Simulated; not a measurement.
The numbers below are computed, except where a source is named.
Species: Hf V. Configuration: [Kr] 4d10 4f14 5s1 5p6 6p1 (not the ground configuration). Code: a radial shooting solver on a logarithmic mesh with Libxc functionals. Model: Dirac Kohn-Sham, PBEsol, spin-unpolarised, spherical densities, finite nucleus; open shells fill j = l - 1/2 first; Fermi nuclear charge, rms radius 5.347 fm.

Unscreened Slater integrals over Kohn-Sham orbitals (eV). Large and small components are both included. Empty in this configuration: 6p3/2.

integral           value
F0(6p1/2,6p1/2)   8.5720
F0(6p1/2,4f7/2)   11.286
G4(6p1/2,4f7/2)  0.44034
F0(6p1/2,4f5/2)   11.298
G2(6p1/2,4f5/2)  0.47153
F0(6p1/2,5p3/2)   10.544
G2(6p1/2,5p3/2)  0.85675
F0(6p1/2,6p3/2)   8.3450
G2(6p1/2,6p3/2)   4.5279
F0(4f7/2,4f7/2)   37.855
F2(4f7/2,4f7/2)   18.036
F4(4f7/2,4f7/2)   11.323
F6(4f7/2,4f7/2)   8.1472
F0(4f7/2,4f5/2)   38.144
F2(4f7/2,4f5/2)   18.181
F4(4f7/2,4f5/2)   11.415
G2(4f7/2,4f5/2)   18.120
G4(4f7/2,4f5/2)   11.378
G6(4f7/2,4f5/2)   8.1884
F0(4f7/2,5p3/2)   22.738
F2(4f7/2,5p3/2)   7.4674
G2(4f7/2,5p3/2)   3.5015
G4(4f7/2,5p3/2)   2.7874
F0(4f7/2,6p3/2)   10.768
F2(4f7/2,6p3/2)   1.6004
G2(4f7/2,6p3/2)  0.43452
G4(4f7/2,6p3/2)  0.40028
F0(4f5/2,4f5/2)   38.440
F2(4f5/2,4f5/2)   18.332
F4(4f5/2,4f5/2)   11.512
F0(4f5/2,5p3/2)   22.798
F2(4f5/2,5p3/2)   7.3903
G2(4f5/2,5p3/2)   3.3962
G4(4f5/2,5p3/2)   2.7162
F0(4f5/2,6p3/2)   10.779
F2(4f5/2,6p3/2)   1.5771
G2(4f5/2,6p3/2)  0.42695
G4(4f5/2,6p3/2)  0.39327
F0(5p3/2,5p3/2)   18.759
F2(5p3/2,5p3/2)   10.178
F0(5p3/2,6p3/2)   10.092
F2(5p3/2,6p3/2)   2.9288
G0(5p3/2,6p3/2)  0.58862
G2(5p3/2,6p3/2)  0.82014
F0(6p3/2,6p3/2)   8.1435
F2(6p3/2,6p3/2)   4.4866

Cost: the run behind this needed 0.13 s of wall time on one thread (processor not recorded).
